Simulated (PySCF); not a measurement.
Coordinates in bohr (charge 0 multiplicity 1):
```
At    0.0000    0.0000   -0.3056
F     0.0000    0.0000    3.4396
F     3.8347    0.0000   -0.0154
F     0.0000    3.8347   -0.0154
F    -3.8347    0.0000   -0.0154
F     0.0000   -3.8347   -0.0154
```

All numbers come from B3LYP/[At def2-SVP with ECP60, F def2-SVP], scalar-relativistic core potentials, density fitting, no spin–orbit coupling, PySCF.

This geometry of AtF5 is a stationary point at this level.

Problem. What is the point group?

Solution. C4v.

Problem. Is it a minimum?

Solution. Yes: all harmonic wavenumbers are real.

Problem. List the harmonic modes with their infrared intensities.

Solution. 
| symmetry | ω (cm⁻¹) | IR (km/mol, summed over degenerate members) |
| --- | --- | --- |
| b1 | 120 | 0.0 |
| e | 149 | 11.0 |
| a1 | 181 | 34.8 |
| b2 | 219 | 0.0 |
| e | 246 | 17.7 |
| b1 | 580 | 0.0 |
| a1 | 595 | 0.9 |
| e | 609 | 331 |
| a1 | 630 | 29.2 |

Problem. Give the ideal-gas entropy at 298.15 K and 1 bar by parts.

Solution. translation 180.2, rotation 105.9, vibration 77.4, spin 0.0; total 363.5 J/(mol K).

In C4v the vibrations span 2b1 + 3e + 3a1 + b2. The b1, b2 modes carry no infrared intensity, as symmetry demands.

No spin–orbit coupling is included, which matters more the heavier the element.

The PySCF run behind this (6 atoms in its input) took 75 s (wall time) on 2 threads of Arm Neoverse N1. The host was shared with other jobs.
